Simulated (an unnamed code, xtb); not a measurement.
C5H2BrNSe: 6 structures ranked

6 gas-phase structures of C5H2BrNSe, from a drawn sample of its isomers (lower ones may exist). Each was relaxed with GFN2-xTB:

A. `N#Cc1[se]ccc1Br`, a singlet
B. `C#Cc1nc[se]c1Br`, a singlet
C. `C#Cc1c[se]nc1Br`, a singlet
D. `C#Cc1cn[se]c1Br`, a singlet
E. `C#Cc1ncc(Br)[se]1`, a singlet
F. `C#Cc1[se]ncc1Br`, a singlet

Make a reasoned guess at their ranking by r2SCAN-D4/def2-SVP single-point energy.

Calculated order at r2SCAN-D4/def2-SVP: A (0.0), E (34.7), B (36.5), F (36.9), C (37.1), D (39.5) kcal/mol. Less than 1 kcal/mol parts B and F; F and C, so the order within those pairs means little.

Energies above the lowest of each column, in kcal/mol; the last columns are at B3LYP/def2-SVP geometries and were run for some of them only (a dash: not run or not comparable):

```
structure  GFN2-xTB  HF/STO-3G  r2SCAN-D4/def2-SVP  B3LYP/def2-SVP  CCSD(T)/def2-SVP + ΔMP2/def2-TZVPP
        A       0.0        0.0                 0.0             0.0                                 0.0
        E      15.2       48.4                34.7            33.9                                37.3
        B      16.4       47.4                36.5            35.8                                37.7
        F      11.9       47.9                36.9               –                                   –
        C      11.3       46.6                37.1               –                                   –
        D      15.5       48.7                39.5               –                                   –
```

Every level run on A puts it lowest or level with the lowest. Frequencies (GFN2-xTB) were run for A, B, E alone. ΔMP2 is the change of the MP2 energy from the smaller to the larger basis.

Over these structures GFN2-xTB departs from r2SCAN-D4/def2-SVP by 6.4 kcal/mol on average once a common shift is removed. The r2SCAN-D4/def2-SVP energy: about 2.8 s on a shared host (unnamed code).

Hardware for the timed runs behind this: 4 threads of Arm Neoverse V1. The machines were shared with other jobs. The unnamed code was a development build.
